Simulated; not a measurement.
Computed with an electronic-structure code on PBE0-D4/def2-TZVP structures; ΔE is electronic, products minus reactants. CBS: MP2 limit from def2 TZ/QZ plus the TZ coupled-cluster correction, frozen cores. This one scheme is used for every species. Functionals use def2-TZVPP. HSE06 is defined as in plane-wave codes. Each species was taken in one conformer, which may not be the lowest.

Reaction (ligand exchange at the Si–N bond): `C#C[SiH2]N` + `BO` → `BO[SiH2]C#C` + NH₃

Task: Is it downhill or uphill in electronic energy at CCSD(T)/CBS, and by how much? (An estimate is asked.)

Result: Computed: Downhill: ΔE = -0.38 eV.

Task: What do these levels give: r2SCAN-D4, r2SCANh-D4, ωB97M-V, revPBE, BLYP, PBE0, HSE06, LC-ωPBE, CCSD/def2-SVP, HF/def2-TZVPP, MP2/def2-TZVPP, CCSD/CBS(def2)? (Estimate.)

Result: the program gave: r2SCAN-D4 -0.34, r2SCANh-D4 -0.35, ωB97M-V -0.34, revPBE -0.27, BLYP -0.33, PBE0 -0.29, HSE06 -0.29, LC-ωPBE -0.29, CCSD/def2-SVP -0.28, HF/def2-TZVPP -0.44, MP2/def2-TZVPP -0.36, CCSD/CBS(def2) -0.39 eV.

Largest T1 diagnostic among the species: 0.014.

Leaving LDA and LC-ωPBE aside and taking each functional with its dispersion term where it has one, the values, not all of them listed here, spread over 0.12 eV, from BHLYP-D4 to PBE-D4. At CCSD(T), def2-SVP lies +0.11 eV from the extrapolated value and def2-TZVPP +0.01 eV. In def2-TZVPP, CCSD(T) changes the Hartree–Fock value by +0.07 eV (the triples alone add +0.01 eV) and MP2 changes it by +0.08 eV.

Wall-clock times of runs on species here (4 to 10 atoms): PBE0-D4/def2-TZVPP single point (4 runs), 0.46 to 3.7 s each; r2SCANh-D4/def2-TZVPP single point (4 runs), 1.2 to 6.5 s each; B97M-V/def2-TZVPP single point (4 runs), 1.2 to 9.5 s each; PBE0-D4/def2-TZVP vibrational analysis (4 runs), 7.5 s to 2.8 min each. They ran on 2 threads of various AMD EPYC and Intel Xeon processors (where recorded). Some hosts were shared with other jobs. The program was a development build.
